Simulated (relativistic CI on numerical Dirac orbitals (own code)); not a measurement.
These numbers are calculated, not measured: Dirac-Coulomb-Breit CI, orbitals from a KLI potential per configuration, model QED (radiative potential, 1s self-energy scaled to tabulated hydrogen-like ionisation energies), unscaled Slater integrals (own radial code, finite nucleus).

Configuration list (outside the closed core 1s2): 2s, 2p, 3s, 3p, 3d, 4s, 4p, 4d, 4f, 5s, 5p, 5d, 5f, 5g, 6s, 6p, 6d. Levels of other configurations are missing.

At this charge energies of transitions that change n are usually good to better than 1 %, and those within a shell (Δn = 0) to a few per cent.

Outline of the computed level scheme of Bh CV. Lowest level of each configuration: 2s 2S_1/2 at 0.0 eV; 2p 2P°_1/2 at 331.2 eV; 3s 2S_1/2 at 28053.6 eV; 3p 2P°_1/2 at 28131.0 eV; 3d 2D_3/2 at 30853.3 eV; 4s 2S_1/2 at 37407.9 eV; 4p 2P°_1/2 at 37437.1 eV; 4d 2D_3/2 at 38565.0 eV; 4f 2F°_5/2 at 38823.5 eV.

Some strong electric-dipole decays among the lowest 15 levels: 3d 2D_3/2 → 2p 2P°_1/2 (8.3e+15 s⁻¹); 3d 2D_5/2 → 2p 2P°_3/2 (7.7e+15 s⁻¹); 3p 2P°_1/2 → 2s 2S_1/2 (4.7e+15 s⁻¹); 4d 2D_3/2 → 2p 2P°_1/2 (3.2e+15 s⁻¹); 4d 2D_5/2 → 2p 2P°_3/2 (2.5e+15 s⁻¹); 4p 2P°_1/2 → 2s 2S_1/2 (1.8e+15 s⁻¹); 3s 2S_1/2 → 2p 2P°_3/2 (1.8e+15 s⁻¹); 4f 2F°_5/2 → 3d 2D_3/2 (1.7e+15 s⁻¹).

Time and hardware: the run behind this needed 1.3 s of wall time on one thread (processor not recorded).
